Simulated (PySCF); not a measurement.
**Field gradients at the hydrogen positions**

Compound: C₆H₉F₃P (charge +1).
Z-matrix (Å and degrees, GFN2-xTB geometry), rows numbered from 1:
```
C 
C   1  1.3267
P   2  1.7911  1  122.89
C   3  1.8106  2  113.71  1   128.59
C   4  1.5270  3  110.72  2   -63.57
C   3  1.8144  2  109.66  1  -112.03
F   6  1.3334  3  115.62  2  -104.06
C   6  1.3353  3  120.73  2    74.58
F   8  1.2942  6  129.10  3  -179.72
F   8  1.3234  6  117.73  3     0.86
H   1  1.0783  2  120.98  3   179.68
H   1  1.0787  2  122.65  3    -0.51
H   2  1.0852  1  122.49  3  -179.51
H   3  1.3788  2  108.60  1     3.43
H   4  1.0971  3  107.47  2    58.04
H   4  1.0957  3  108.17  2   174.22
H   5  1.0883  4  111.25  3   -61.47
H   5  1.0868  4  109.43  3   179.33
H   5  1.0884  4  111.44  3    59.86
```

Level: PBE0/pcSseg-1 (PySCF, non-relativistic); Q(2H) = 0.00286 b; rigid geometry, the same for H and D, with no vibrational averaging.

Problem. Rank these positions by the coupling χzz of a deuteron there, largest first.
A. H14 (P–H hydrogen)
B. H15 (methylene hydrogen)
C. H11 (vinylic hydrogen)
D. H18 (methyl hydrogen)

Solution. C (216 kHz), D (207 kHz), B (192 kHz), A (133 kHz).

Problem. Tabulate Vzz, the asymmetry η and χzz = 234.96 MHz × Q × Vzz for every hydrogen position.

Solution. 
```tsv
atom	bonded to	bond length (Å)	Vzz (au)	η	χzz (kHz)
H11	C1	1.078	0.3210	0.01	216
H12	C1	1.079	0.3213	0.04	216
H13	C2	1.085	0.3117	0.09	209
H14	P3	1.379	0.1979	0.01	133
H15	C4	1.097	0.2863	0.05	192
H16	C4	1.096	0.2886	0.05	194
H17	C5	1.088	0.3058	0.05	206
H18	C5	1.087	0.3086	0.04	207
H19	C5	1.088	0.3051	0.05	205
```

Problem. Average by the element that carries the hydrogen.

Solution. on C: 206 kHz over 8 positions, mean bond length 1.087 Å; on P: 133 kHz over 1 position, mean bond length 1.379 Å.

Problem. How does χzz go with the bond length over the 8 C–H bonds?

Solution. A straight-line fit has a slope of -12.7 kHz for each 0.01 Å, with a correlation coefficient of -0.99, over lengths from 1.078 to 1.097 Å. The longer bonds have the smaller couplings here.

Problem. A static deuteron (I = 1) shows a doublet split by (3/2)χ, (3/4)χ(1 + η) and (3/4)χ(1 − η) with the field along z, y and x of the gradient. What are these for H11?

Solution. With |χ| = 215.7 kHz and η = 0.015: 324, 164 and 159 kHz, to first order and without motion.

Isolated species at its GFN2-xTB geometry (one conformer only). GFN2-xTB bond lengths can be off by several hundredths of an ångström, more for odd bonds, and the gradients follow them. A larger basis could move these couplings by a tenth or more.

The run behind these numbers computed NMR shieldings as well. Cost: about 2 min of CPU time on one thread; the machine was shared, so the figure is rough.
